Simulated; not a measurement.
Es2+, configuration [Rn] 5f11 (the NIST ground configuration).

All-electron calculation, Dirac Kohn-Sham, LDA (Slater exchange, Perdew-Wang correlation), spin-unpolarised, spherical densities, finite nucleus; open shells fill j = l - 1/2 first; Fermi nuclear charge, rms radius 5.85 fm (estimated from 0.836 A^(1/3) + 0.57 fm). Program: a radial shooting solver on a logarithmic mesh with Libxc functionals.

Energy parts (hartree):
| part | energy |
|---|---|
| total | -33952.4786 |
| kinetic | 43373.6902 |
| electron-nucleus | -89282.9703 |
| Hartree | 12489.8684 |
| exchange-correlation | -533.0669 |

Orbitals (lengths in bohr, moments of r in powers of bohr; r(90%) holds 90 % of the orbital's charge):
| orbital | occ. | eigenvalue (hartree) | r(90%) | small-component weight |
|---|---|---|---|---|
| 1s1/2 | 2 | -5089.860 | 0.0228 | 1.51e-01 |
| 2s1/2 | 2 | -978.6133 | 0.0802 | 3.62e-02 |
| 2p1/2 | 2 | -947.7882 | 0.0689 | 3.65e-02 |
| 2p3/2 | 4 | -744.0794 | 0.0838 | 2.98e-02 |
| 3s1/2 | 2 | -253.0313 | 0.195 | 1.26e-02 |
| 3p1/2 | 2 | -238.5745 | 0.187 | 1.26e-02 |
| 3p3/2 | 4 | -190.7474 | 0.214 | 1.06e-02 |
| 3d3/2 | 4 | -167.7973 | 0.191 | 1.05e-02 |
| 3d5/2 | 6 | -158.5275 | 0.198 | 1.00e-02 |
| 4s1/2 | 2 | -67.43806 | 0.407 | 4.69e-03 |
| 4p1/2 | 2 | -60.70595 | 0.408 | 4.60e-03 |
| 4p3/2 | 4 | -47.77337 | 0.461 | 3.84e-03 |
| 4d3/2 | 4 | -37.07478 | 0.464 | 3.62e-03 |
| 4d5/2 | 6 | -34.76503 | 0.479 | 3.45e-03 |
| 4f5/2 | 6 | -20.65272 | 0.473 | 3.11e-03 |
| 4f7/2 | 8 | -20.01520 | 0.480 | 3.03e-03 |
| 5s1/2 | 2 | -15.82067 | 0.816 | 1.63e-03 |
| 5p1/2 | 2 | -13.04480 | 0.847 | 1.52e-03 |
| 5p3/2 | 4 | -9.70581 | 0.963 | 1.24e-03 |
| 5d3/2 | 4 | -5.63065 | 1.08 | 1.02e-03 |
| 5d5/2 | 6 | -5.13618 | 1.12 | 9.54e-04 |
| 5f5/2 | 6 | -0.73375 | 1.82 | 4.91e-04 |
| 5f7/2 | 5 | -0.66785 | 1.91 | 4.63e-04 |
| 6s1/2 | 2 | -2.66025 | 1.82 | 3.88e-04 |
| 6p1/2 | 2 | -1.83961 | 2.06 | 3.09e-04 |
| 6p3/2 | 4 | -1.32888 | 2.47 | 2.15e-04 |

The highest occupied level is 5f7/2 at -18.173 eV. The density falls to 0.001 e/bohr^3 at r = 3.56 bohr. Summed over all electrons, <r^2> = 53.43 bohr^2, which gives a Langevin (diamagnetic) susceptibility term of -42.3 x 10^-6 cm^3/mol.

Cost: the run behind this took 0.22 s of wall time on one thread (processor not recorded).
